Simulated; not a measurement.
Consider the formal exchange of groups at the Si–O bond: `O[SiH](Cl)[SiH2]F` + `N#CC1CCCC1` → `N#C[SiH](Cl)[SiH2]F` + `OC1CCCC1`.

Isolated molecules relaxed with PBE0-D4/def2-TZVP; ΔE leaves out vibrations. CCSD(T)/CBS adds triple-zeta CCSD(T) − MP2 to the extrapolated MP2 energy (def2 sets, frozen cores). Functionals use def2-TZVPP. B3LYP here is the variant with VWN-RPA as its local correlation; programs differ in this. HSE06 is defined as in plane-wave codes. Each species was taken in one conformer, which may not be the lowest.

```
             level  ΔE (kJ/mol)  difference from CCSD(T)/CBS
       LDA (SPW92)        138.1                         -1.2
            PBE-D4        132.8                         -6.5
         revPBE-D4        131.2                         -8.1
           BLYP-D4        133.9                         -5.4
         r2SCAN-D4        139.9                          0.6
           PBE0-D4        138.1                         -1.2
          B3LYP-D4        138.6                         -0.7
        r2SCAN0-D4        143.5                          4.2
          HSE06-D4        137.8                         -1.5
          BHLYP-D4        143.8                          4.5
      CAM-B3LYP-D4        140.8                          1.5
           ωB97X-V        137.4                         -1.9
           ωB97M-V        138.2                         -1.1
            B2PLYP        139.7                          0.4
          PBE-QIDH        142.8                          3.5
               PBE        131.7                         -7.6
            revPBE        129.4                         -9.9
              BLYP        131.9                         -7.4
            r2SCAN        139.5                          0.2
              PBE0        137.1                         -2.2
             B3LYP        137.0                         -2.3
           r2SCANh        141.0                          1.7
           r2SCAN0        143.1                          3.8
             HSE06        136.9                         -2.4
             BHLYP        142.7                          3.4
           LC-ωPBE        140.5                          1.2
RPA@PBE/def2-TZVPP        129.0                        -10.3
       HF/def2-SVP        129.4                         -9.9
      MP2/def2-SVP        130.4                         -8.9
     CCSD/def2-SVP        122.7                        -16.6
  CCSD(T)/def2-SVP        121.1                        -18.2
     HF/def2-TZVPP        145.2                          5.9
    MP2/def2-TZVPP        145.2                          5.9
SCS-MP2/def2-TZVPP        141.3                          2.0
   CCSD/def2-TZVPP        138.3                         -1.0
CCSD(T)/def2-TZVPP        136.6                         -2.7
     HF/def2-QZVPP        146.3                          7.0
SCS-MP2/def2-QZVPP        143.3                          4.0
      HF/CBS(def2)        146.5                          7.2
    CCSD/CBS(def2)        141.1                          1.8
       CCSD(T)/CBS        139.3                            0
```

Largest T1 diagnostic among the species: 0.012.

Leaving LDA and LC-ωPBE aside and taking each functional with its dispersion term where it has one, the values spread over 12.7 kJ/mol, from revPBE-D4 to BHLYP-D4. LDA lies +6.3 kJ/mol from PBE without D4. At CCSD(T), def2-SVP lies −18.2 kJ/mol from the extrapolated value and def2-TZVPP −2.7 kJ/mol.

CCSD(T)/CBS has its own doubt, a few kJ/mol and more with outer-core shells, so smaller differences from it don't rank the levels.

Wall-clock times of runs on species here (9 to 16 atoms): revPBE-D4/def2-TZVPP single point (4 runs), 1.5 to 13 s each on 2 to 4 threads, plus one NVIDIA H100 GPU for 2 of the runs; PBE0-D4/def2-TZVPP single point (4 runs), 2.9 to 15 s each on 2 to 4 threads, plus one NVIDIA H100 GPU for 2 of the runs; B3LYP-D4/def2-TZVPP single point (4 runs), 2.8 to 15 s each on 2 to 4 threads, plus one NVIDIA H100 GPU for 2 of the runs; CCSD(T)/def2-SVP single point (4 runs), 2.9 to 9 s each on 2 to 4 threads, plus one NVIDIA H100 GPU for 2 of the runs; MP2/def2-QZVPP single point (4 runs), 7.5 to 35 s each on 2 to 4 threads, plus one NVIDIA H100 GPU for 2 of the runs; PBE0-D4/def2-TZVP vibrational analysis (4 runs), 93 s to 4.1 min each on 2 to 4 threads, plus one NVIDIA H100 GPU for 2 of the runs. They ran on AMD EPYC 7R13 or Intel Xeon Platinum 8488C (where recorded). Some hosts and some GPUs were shared, and the program was a development build.
